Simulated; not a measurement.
Values are calculated unless marked as measured or tabulated.
In II, 48 electrons, occupied as [Kr] 4d10 5s2.

Code: a radial shooting solver on a logarithmic mesh with Libxc functionals. Model: Dirac Kohn-Sham, XLYP, spin-unpolarised, spherical densities, point nucleus.

Energy parts (hartree):
total: -5884.16652
kinetic: 6183.41813
electron-nucleus: -14265.28102
Hartree: 2358.59999
exchange-correlation: -160.90362

Orbitals (lengths in bohr, moments of r in powers of bohr; <r^-3> diverges for s and p1/2):
| orbital | occ. | eigenvalue (hartree) | <r^4> | <1/r> | <r^-3> |
|---|---|---|---|---|---|
| 1s1/2 | 2 | -1019.842 | 3.716e-06 | 51.87 | - |
| 2s1/2 | 2 | -152.8874 | 0.0006498 | 12.00 | - |
| 2p1/2 | 2 | -142.6023 | 0.0004203 | 11.98 | - |
| 2p3/2 | 4 | -134.8475 | 0.0004907 | 11.19 | 4021 |
| 3s1/2 | 2 | -29.22402 | 0.02954 | 4.227 | - |
| 3p1/2 | 2 | -25.07405 | 0.02885 | 4.135 | - |
| 3p3/2 | 4 | -23.67369 | 0.03261 | 3.942 | 739.5 |
| 3d3/2 | 4 | -16.33151 | 0.02838 | 3.785 | 115.4 |
| 3d5/2 | 6 | -16.04457 | 0.02950 | 3.735 | 108.0 |
| 4s1/2 | 2 | -4.66297 | 0.9931 | 1.645 | - |
| 4p1/2 | 2 | -3.30736 | 1.352 | 1.525 | - |
| 4p3/2 | 4 | -3.06195 | 1.550 | 1.462 | 129.5 |
| 4d3/2 | 4 | -0.97130 | 5.206 | 1.149 | 13.13 |
| 4d5/2 | 6 | -0.93955 | 5.543 | 1.132 | 12.12 |
| 5s1/2 | 2 | -0.55024 | 78.88 | 0.5160 | - |
| 5p1/2 | 0 | -0.32434 | 210.1 | 0.4043 | - |
| 5p3/2 | 0 | -0.30895 | 240.7 | 0.3884 | 8.080 |

The highest occupied level is 5s1/2 at -14.973 eV. The density falls to 0.001 e/bohr^3 at r = 4.00 bohr.

Timing: the calculation behind this needed 0.19 s (wall time) on one thread (processor not recorded).
